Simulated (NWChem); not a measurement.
```json
[
 {"": "A", "SMILES": "[F][GaH][Cl]", "formula": "GaHClF", "geometry optimised at": "PBE0/def2-SVP"},
 {"": "B", "SMILES": "[InH3]", "formula": "InH3", "geometry optimised at": "PBE-D3(BJ)/def2-SVP"},
 {"": "C", "SMILES": "B(O)S", "formula": "BH3SO", "geometry optimised at": "B3LYP/6-31G* (spherical d)"},
 {"": "D", "SMILES": "[NH2][Mg][SiH3]", "formula": "MgSiNH5", "geometry optimised at": "PBE0/def2-SVP"}
]
```

Q: Rank by dipole moment, lowest first, as NWChem gives it at M06-L/def2-SVP; def2 core potentials past Kr. Flexible species stand in one conformer each, which need not be the lowest.

A: B (0.00 D), D (1.66 D), A (2.14 D), C (2.41 D)
